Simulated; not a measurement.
Excited configurations of the curium ion Cm2+: one electron is placed in a higher orbital outside [Rn] 5f7. The ground configuration is [Rn] 5f8. Calculated with a radial shooting solver on a logarithmic mesh with Libxc functionals: scalar-relativistic Kohn-Sham, PBE, spin-polarised, spherical densities, finite nucleus; open shells are filled with parallel spins first (spin-orbit coupling, left out, can overturn this in heavy ions); Fermi nuclear charge, rms radius 5.8153 fm. Excitation = E - E(ground); binding = E(ion) - E, where the ion is the core of charge +3; n* = 3/sqrt(2 binding) in atomic units, and the quantum defect is n - n*.

[
 {"outer orbital": "6d", "excitation (eV)": "1.994", "binding (eV)": "19.364", "n*": "2.515", "quantum defect": "3.485", "<r> (bohr)": "2.559"},
 {"outer orbital": "7s", "excitation (eV)": "0.984", "binding (eV)": "20.374", "n*": "2.452", "quantum defect": "4.548", "<r> (bohr)": "3.237"},
 {"outer orbital": "7p", "excitation (eV)": "6.700", "binding (eV)": "14.658", "n*": "2.890", "quantum defect": "4.110", "<r> (bohr)": "4.134"},
 {"outer orbital": "7d", "excitation (eV)": "11.950", "binding (eV)": "9.408", "n*": "3.608", "quantum defect": "3.392", "<r> (bohr)": "5.903"},
 {"outer orbital": "7f", "excitation (eV)": "15.997", "binding (eV)": "5.362", "n*": "4.779", "quantum defect": "2.221", "<r> (bohr)": "9.892"}
]

The Delta-SCF ionisation energy is 21.358 eV (NIST Atomic Spectra Database: 20.1 eV, semi-empirical). Self-interaction in the functional shifts the binding energies and quantum defects, so they are the method's values and not measured ones. Open shells are spherical and high-spin; term and fine-structure splittings are not resolved. Spin-orbit splitting is averaged out at the scalar-relativistic level.

Cost: 7 timed runs behind this took 0.25 to 0.3 s of wall time each (median 0.26 s), on one thread (processor not recorded).
